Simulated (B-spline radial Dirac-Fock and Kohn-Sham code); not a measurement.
## X-ray scattering factor of Ra⁶⁺

System: radium as Ra⁶⁺, [Xe] 4f14 5d10 6s2 6p2.

Model: configuration-average Dirac-Fock orbitals. Program: an atomic code on a B-spline grid. f₀ is the Fourier transform of the spherical electron density, S the Waller-Hartree incoherent function, and s = sin θ/λ.

```csv
s (Å⁻¹),f₀,S
0,82.000,0.000
0.09,79.952,2.017
0.11,79.003,2.884
0.14,77.324,4.325
0.17,75.407,5.844
0.21,72.607,7.869
0.26,68.933,10.282
0.32,64.552,12.967
0.39,59.740,15.893
0.49,53.612,19.853
0.6,47.863,23.970
0.74,41.842,28.805
0.91,36.032,33.941
1.12,30.320,38.999
1.38,24.688,43.893
1.69,19.778,48.794
2.09,15.946,54.222
2.57,13.392,59.540
3.17,10.979,64.316
3.9,8.365,68.159
4.8,6.189,71.381
5.92,4.897,74.144
7.29,4.053,76.394
```

f₀ starts at the number of electrons, 82, and has fallen to half at s ≈ 0.76 Å⁻¹. The sum of ⟨r²⟩ over the electrons is 35.82 bohr².

Values without a named source are computed, but for edge energies of neutral atoms, which are taken from tables.
